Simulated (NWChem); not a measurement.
GaH2SF3; SMILES of its parts S.[F][Ga]([F])[F]

```xyz
7

Ga     0.0502    -0.5150    -0.0672
F      1.0149    -1.2482     1.1856
F     -1.6907    -0.4874     0.1317
F      0.6428    -0.5743    -1.7153
S      0.3512     1.9658     0.1952
H      0.5594     2.0675    -1.1390
H     -0.9884     2.1275     0.0820
```
Atoms are numbered in this order, from 1.

Level: PBE0/def2-SVP (NWChem), optimised geometry, unscaled harmonic frequencies. 

### Question
List the harmonic frequencies with IR intensities, and the thermochemistry.

### Answer
```csv
frequency (cm⁻¹),IR intensity (km/mol)
75,4.4
97,1.9
123,9.1
182,26.8
188,37.9
205,30.5
228,93.1
469,49.1
507,0.9
653,19.8
732,78.3
747,78.4
1180,0.2
2696,21.5
2718,24.1
```

| Property | Result |
|---|---|
| zero-point energy | 15.4 kcal/mol |
| thermal correction to the enthalpy at 298.15 K (with zero-point energy) | 21.1 kcal/mol |
| heat capacity Cv | 24.4 cal/(mol K) |
| entropy at 298.15 K and 1 atm (symmetry number 1) | 90.4 cal/(mol K) |
| dipole moment | 4.88 D |

Rigid rotor and harmonic oscillator; modes under 100 cm⁻¹ make the entropy uncertain.
